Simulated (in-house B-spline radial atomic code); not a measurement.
Radial electron density of Sg8+, [Rn] 5f12. Level of theory: scalar-relativistic (X2C) Hartree-Fock with fractional occupations, spin-polarised, spherical fractional occupations, Fermi nucleus of rms radius 5.96664 fm; calculated with an all-electron radial atomic-structure program (B-spline basis).

Caution: exact exchange at fractional occupations of open shells leaves self-interaction of up to several eV.

One-electron X2C: radii and densities carry no picture-change correction, so inner-shell <1/r> comes out high (for 1s by about 2 % at Z = 33, 5 % at 54, 10 % at 75, 30 % at 118) and <r> low.

Columns: r (bohr), 4πr²n(r) (electrons per bohr), bar.

```
0.000189    16.57 ###
0.000234    21.07 ####
0.000289     26.4 #####
0.000358    32.86 #######
0.000444    40.61 ########
 0.00055    49.73 ##########
0.000681    60.39 ############
0.000843     72.7 ###############
 0.00104    86.43 #################
 0.00129    102.1 #####################
  0.0016    118.9 ########################
 0.00198    135.9 ###########################
 0.00246    152.8 ###############################
 0.00304    167.1 ##################################
 0.00377    177.7 ####################################
 0.00467    182.5 #####################################
 0.00578    180.1 ####################################
 0.00716    170.7 ##################################
 0.00887    156.7 ################################
   0.011    143.2 #############################
  0.0136    138.1 ############################
  0.0169    147.8 ##############################
  0.0209    172.3 ###################################
  0.0258    201.6 #########################################
   0.032    218.7 ############################################
  0.0397    209.4 ##########################################
  0.0491    183.1 #####################################
  0.0608    169.9 ##################################
  0.0753    189.1 ######################################
  0.0933    214.3 ###########################################
   0.116    198.9 ########################################
   0.143    155.8 ###############################
   0.177    142.7 #############################
    0.22    162.9 #################################
   0.272    149.3 ##############################
   0.337    96.06 ###################
   0.417    64.07 #############
   0.516    62.93 #############
    0.64    56.93 ###########
   0.792    40.52 ########
   0.981    26.31 #####
    1.22    15.52 ###
    1.51    7.048 #
    1.86     2.13 
    2.31   0.3436 
    2.86  0.02768 
    3.54 0.0009235 
    4.39 9.922e-06
```

On this grid the curve has 4 maxima, near 0.00467, 0.032, 0.0933, 0.22 bohr.

The 6p up radial function P(r) = rR(r), positive near the nucleus:

```tsv
r (bohr)	P
0.000234	0.001273
0.000358	0.002175
0.00055	0.003713
0.000843	0.006364
0.00129	0.011
0.00198	0.01928
0.00304	0.03385
0.00467	0.05886
0.00716	0.09895
0.011	0.1561
0.0169	0.2165
0.0258	0.2313
0.0397	0.1147
0.0608	-0.1519
0.0933	-0.3053
0.143	0.04749
0.22	0.4237
0.337	-0.1722
0.516	-0.5717
0.792	0.4786
1.22	1.084
1.86	0.5117
2.86	0.06239
4.39	0.001194
```

Timing: the calculation behind this took 0.49 s on one thread (processor not recorded).
